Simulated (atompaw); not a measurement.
## Cutoff test, V (Z = 23), PAW (atompaw)

* Element: V
* Generator: atompaw 4.2.0.5
* Type: PAW
* Functional: PBE
* Relativity: scalar-relativistic
* Frozen core: [Ar]
* Valence charge: 5
* Reference configuration: 3d3.5 4s1.5 4p0
* Partial waves: 4s (bound): rc 3.00 bohr; 4s channel at 3.6 Ry: rc 3.00 bohr; 4p (bound, empty): rc 3.00 bohr; 4p channel at 0.2 Ry: rc 3.00 bohr; 3d (bound): rc 2.00 bohr; 3d channel at 0.75 Ry: rc 2.00 bohr
* Local potential: bessel scheme, radius 2.70 bohr
* Core correction: smooth core density matched at 1.75 bohr
* Augmentation charge: sinc compensation charge, radius 2.55 bohr; PAW radius 3.00 bohr; waves and projectors: custom polynom gramschmidtortho

The pseudo-atom Hamiltonian at the reference potential is diagonalised in spherical Bessel functions j_l(qr) that vanish at 20 bohr, with q² up to the cutoff. All-electron valence levels (Ry): 4s -0.3117, 4p -0.0896, 3d -0.2650.

Question: How do the lowest levels (Ry) of each channel move with the cutoff, and are there ghosts?

Answer:

| cutoff (Ry) | s #1 | s #2 | p #1 | d #1 | d #2 | f #1 | f #2 | Σ f·Δε (mRy) |
| --- | --- | --- | --- | --- | --- | --- | --- | --- |
| 8 | -0.3117 | 0.0032 | -0.0896 | 0.0349 | 0.0950 | 0.1049 | 0.2243 | 1049.7 |
| 10 | -0.3117 | 0.0032 | -0.0896 | -0.0291 | 0.0617 | 0.1049 | 0.2243 | 825.5 |
| 12 | -0.3117 | 0.0032 | -0.0896 | -0.1412 | 0.0547 | 0.1049 | 0.2243 | 433.3 |
| 15 | -0.3117 | 0.0032 | -0.0896 | -0.2135 | 0.0530 | 0.1049 | 0.2243 | 180.3 |
| 18 | -0.3117 | 0.0032 | -0.0896 | -0.2556 | 0.0524 | 0.1049 | 0.2243 | 32.9 |
| 21 | -0.3117 | 0.0032 | -0.0896 | -0.2625 | 0.0523 | 0.1049 | 0.2243 | 8.9 |
| 30 | -0.3117 | 0.0032 | -0.0896 | -0.2639 | 0.0523 | 0.1049 | 0.2243 | 3.9 |
| 35 | -0.3117 | 0.0032 | -0.0896 | -0.2644 | 0.0523 | 0.1049 | 0.2243 | 2.1 |
| 40 | -0.3117 | 0.0032 | -0.0896 | -0.2648 | 0.0523 | 0.1049 | 0.2243 | 0.6 |
| 45 | -0.3117 | 0.0032 | -0.0896 | -0.2649 | 0.0522 | 0.1049 | 0.2243 | 0.3 |
| 50 | -0.3117 | 0.0032 | -0.0896 | -0.2649 | 0.0522 | 0.1049 | 0.2243 | 0.2 |
| 400 | -0.3117 | 0.0032 | -0.0896 | -0.2650 | 0.0522 | 0.1049 | 0.2243 | 0.0 |

Result: no extra level below or beside the all-electron valence levels (s, p, d, f tested); 10 mRy is reached at 21 Ry and 1 mRy at 40 Ry.

The atompaw run behind this needed 3 s (wall time) on one thread (processor not recorded).
